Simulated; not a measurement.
Reactions of `BC[SiH]1CC1`.

Isolated molecules relaxed with PBE0-D4/def2-TZVP; ΔE leaves out vibrations. CCSD(T)/CBS adds triple-zeta CCSD(T) − MP2 to the extrapolated MP2 energy (def2 sets, frozen cores). This one scheme is used for every species. Functionals use def2-TZVPP. Each species was taken in one conformer, which may not be the lowest.

| reaction | PBE-D4 (kcal/mol) | PBE0-D4 (kcal/mol) | B2PLYP (kcal/mol) | CCSD(T)/CBS(def2) (kcal/mol) |
| --- | --- | --- | --- | --- |
| `BC[SiH]1CC1` + HCl → `Cl[SiH]1CC1` + `BC` | -14.4 | -16.1 | -19.2 | -17.4 |
| `BC[SiH]1CC1` + `C[SiH2]F` → `BC[SiH](C)F` + `C1C[SiH2]1` | 0.8 | -0.1 | -1.4 | -1.1 |
| `BC[SiH]1CC1` + `B[NH][AlH2]` → `BC[N](B)[AlH2]` + `C1C[SiH2]1` | 25.8 | 25.6 | 24.3 | 24.8 |
| `BC[SiH]1CC1` + `N#C[SiH3]` → `BC#N` + `[SiH3]C[SiH]1CC1` | 3.8 | 2.8 | 1.7 | 2.2 |

Largest T1 diagnostic: 0.014, for `BC#N`.

Wall-clock times of runs on species here: PBE0-D4/def2-TZVP vibrational analysis (10 runs), 1.5 s to 4.2 min each. They ran on 2 to 4 threads of various AMD EPYC, Arm Neoverse and Intel Xeon processors (where recorded). Some shared hosts; development build.
